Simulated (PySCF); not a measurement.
Ligands exchanged one at a time, Ge F-OCH3. All species are isolated molecules in the gas phase. One relaxed conformer stands for each flexible species; it need not be the lowest. Strings in code marks are SMILES. All members: neutral, multiplicity 1. Level: B3LYP-D3(BJ)/def2-TZVP // B3LYP-D3(BJ)/def2-SVP (PySCF), beside PBE-D3(BJ)/def2-TZVP // B3LYP-D3(BJ)/def2-SVP (PySCF) at the same geometries. B3LYP has the VWN-RPA correlation part, as in Gaussian. 

```json
[
 {"species": "`C[O][Ge]([F])([F])[F]`", "HOMO–LUMO gap, PBE (eV)": "5.30", "HOMO–LUMO gap, B3LYP-D3(BJ) (eV)": "withheld"},
 {"species": "`C[O][Ge]([F])([F])[O]C` (C–O–Ge–F torsion 170°, F–Ge–O–C torsion 67°)", "HOMO–LUMO gap, PBE (eV)": "5.37", "HOMO–LUMO gap, B3LYP-D3(BJ) (eV)": "7.55"},
 {"species": "`C[O][Ge]([F])([O]C)[O]C`", "HOMO–LUMO gap, PBE (eV)": "5.50", "HOMO–LUMO gap, B3LYP-D3(BJ) (eV)": "7.67"},
 {"species": "`C[O][Ge]([O]C)([O]C)[O]C`", "HOMO–LUMO gap, PBE (eV)": "5.53", "HOMO–LUMO gap, B3LYP-D3(BJ) (eV)": "7.67"},
 {"species": "`[F][Ge]([F])([F])[F]`", "HOMO–LUMO gap, PBE (eV)": "7.36", "HOMO–LUMO gap, B3LYP-D3(BJ) (eV)": "9.95"}
]
```

Problem. Fit y = a + b·x, y being the HOMO–LUMO gap at the first level, to the 4 complete rows by least squares, with x = the PBE value in eV. Give a, b and the rms residual, and predict the withheld value.

Solution. Means of the 4 rows: x̄ = 5.94, ȳ = 8.21 eV. Σ(x − x̄)² = 2.703 and Σ(x − x̄)(y − ȳ) = 3.306, so b = 1.223 and a = ȳ − b·x̄ = 0.945 eV. The rms residual is 0.027 eV. At x = 5.3 the line gives 7.43 eV, outside the range of the fitted rows. The run for `C[O][Ge]([F])([F])[F]` gave 7.49 eV, so the line is off by 0.06 eV, more than twice the rms residual.

Codes: PySCF.
